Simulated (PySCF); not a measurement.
Intended: ISn (SMILES [Sn+][I]), charge +1, singlet, at a GFN2-xTB geometry (such geometries of metal compounds can be far from the true shape) (core potentials on I, Sn), CASSCF(4,6)/def2-SVP (PySCF).

PySCF was given this input:
```python
from pyscf import gto, scf, mcscf
import numpy

mol = gto.M(
    atom='''
Sn   -0.00000000   -0.00000000   -1.37674883
I     0.00000000    0.00000000    1.29881965
''',
    basis='def2-svp',
    ecp={'I': 'def2-svp', 'Sn': 'def2-svp'},
    charge=1,
    verbose=4,
)

mf = scf.RHF(mol)
mf.kernel()
mc = mcscf.CASSCF(mf, 6, 5)
mc.fix_spin_(ss=0.0)
mc.kernel()
occ = numpy.linalg.eigvalsh(mc.fcisolver.make_rdm1(mc.ci, mc.ncas, mc.nelecas))[::-1]
ss = mc.fcisolver.spin_square(mc.ci, mc.ncas, mc.nelecas)[0]
print('natural occupations', occ.round(4), ' <S^2>', round(ss, 4))
```

The log (banner, timings and long lists left out):

```
level_shift factor = 0
DIIS = <class 'pyscf.scf.diis.CDIIS'>
diis_start_cycle = 1
diis_space = 8
diis_damp = 0
SCF conv_tol = 1e-09
SCF conv_tol_grad = None
SCF max_cycles = 50
direct_scf = True
direct_scf_tol = 1e-13
Set gradient conv threshold to 3.16228e-05
Initial guess from minao.
init E= -454.424877563445
  HOMO = -1.42962452786566  LUMO = -0.988818842281521  gap/eV = 11.99493
cycle= 1 E= -508.628904243474  delta_E= -54.2  |g|=  2.4  |ddm|= 9.53
  HOMO = -0.284068671260564  LUMO = -0.184240868639001  gap/eV = 2.71645
cycle= 2 E= -508.585852051847  delta_E= 0.0431  |g|= 1.78  |ddm|= 5.63
  HOMO = -0.520787082823765  LUMO = -0.18025365994536  gap/eV = 9.26639
cycle= 3 E= -509.670060566789  delta_E= -1.08  |g|= 0.55  |ddm|= 2.97
  HOMO = -0.540209234281614  LUMO = -0.24841162558492  gap/eV = 7.94022
cycle= 4 E= -509.799436891807  delta_E= -0.129  |g|= 0.0869  |ddm|= 1.06
  HOMO = -0.55572464922183  LUMO = -0.226125452167978  gap/eV = 8.96885
cycle= 5 E= -509.804508193458  delta_E= -0.00507  |g|= 0.0293  |ddm|= 0.234
  HOMO = -0.565853014661097  LUMO = -0.224122730305966  gap/eV = 9.29895
cycle= 6 E= -509.805512712137  delta_E= -0.001  |g|= 0.0112  |ddm|= 0.0948
  HOMO = -0.565669346375996  LUMO = -0.223119926323169  gap/eV = 9.32124
cycle= 7 E= -509.805748898613  delta_E= -0.000236  |g|= 0.00474  |ddm|= 0.0507
  HOMO = -0.565584484787552  LUMO = -0.223523018381517  gap/eV = 9.30797
cycle= 8 E= -509.805788320135  delta_E= -3.94e-05  |g|= 0.00153  |ddm|= 0.0219
  HOMO = -0.56566995581305  LUMO = -0.223365889116573  gap/eV = 9.31457
cycle= 9 E= -509.805792547279  delta_E= -4.23e-06  |g|= 0.000224  |ddm|= 0.00848
  HOMO = -0.565730604761274  LUMO = -0.223331806876099  gap/eV = 9.31715
cycle= 10 E= -509.805792603797  delta_E= -5.65e-08  |g|= 2.68e-05  |ddm|= 0.00103
  HOMO = -0.565731432276004  LUMO = -0.223333008194685  gap/eV = 9.31714
cycle= 11 E= -509.805792604095  delta_E= -2.98e-10  |g|= 4.71e-06  |ddm|= 5.96e-05
  HOMO = -0.565729602450286  LUMO = -0.223333394115959  gap/eV = 9.31708
Extra cycle  E= -509.805792604104  delta_E= -9.32e-12  |g|= 1.79e-06  |ddm|= 1.18e-05
converged SCF energy = -509.805792604104
Traceback (most recent call last):
  File "input.py", line 19, in <module>
  File "site-packages/pyscf/mcscf/mc1step.py", line 870, in kernel
  File "site-packages/pyscf/mcscf/casci.py", line 875, in check_sanity
  File "site-packages/pyscf/mcscf/casci.py", line 825, in ncore
AssertionError
```

**Question.** What went wrong, and how is it mended?

**Answer.** The active electrons leave an odd number for the core. The run stops with an error: `AssertionError`. Mend: 4 active electrons.
```diff
 mf.kernel()
-mc = mcscf.CASSCF(mf, 6, 5)
+mc = mcscf.CASSCF(mf, 6, 4)
 mc.fix_spin_(ss=0.0)
```
The mended run converges to -509.82400 Eh.
